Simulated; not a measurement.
All-electron atom: Rn3+ in [Hg] 6p3 (the NIST ground configuration). Calculated with a radial shooting solver on a logarithmic mesh with Libxc functionals: non-relativistic Kohn-Sham, LDA (Slater exchange, Perdew-Wang correlation), spin-polarised, spherical densities, point nucleus; open shells are filled with parallel spins first (spin-orbit coupling, left out, can overturn this in heavy ions); relativity is left out, which matters for an element this heavy.

Unscreened Slater integrals over Kohn-Sham orbitals (eV). They are taken over the spin-up orbitals.

| integral | value |
|---|---|
| F0(6p,6p) | 11.076 |
| F2(6p,6p) | 6.1273 |
| F0(6p,6s) | 11.670 |
| G1(6p,6s) | 8.0046 |
| F0(6p,5d) | 13.505 |
| F2(6p,5d) | 4.3535 |
| G1(6p,5d) | 1.3030 |
| G3(6p,5d) | 1.2459 |
| F0(6p,5p) | 13.766 |
| F2(6p,5p) | 3.7510 |
| G0(6p,5p) | 0.65686 |
| G2(6p,5p) | 0.90361 |
| F0(6s,6s) | 12.416 |
| F0(6s,5d) | 14.874 |
| G2(6s,5d) | 1.9347 |
| F0(6s,5p) | 15.213 |
| G1(6s,5p) | 1.0974 |
| F0(5d,5d) | 23.114 |
| F2(5d,5d) | 12.232 |
| F4(5d,5d) | 8.2721 |
| F0(5d,5p) | 24.772 |
| F2(5d,5p) | 13.011 |
| G1(5d,5p) | 16.412 |
| G3(5d,5p) | 10.306 |
| F0(5p,5p) | 26.906 |
| F2(5p,5p) | 14.549 |

Derived for the open shells (J is the average intra-shell exchange parameter used in DFT+U). 6p: J = F2/5 = 1.225 eV.

Time and hardware: the calculation behind this took 0.43 s of wall time on one thread (processor not recorded).
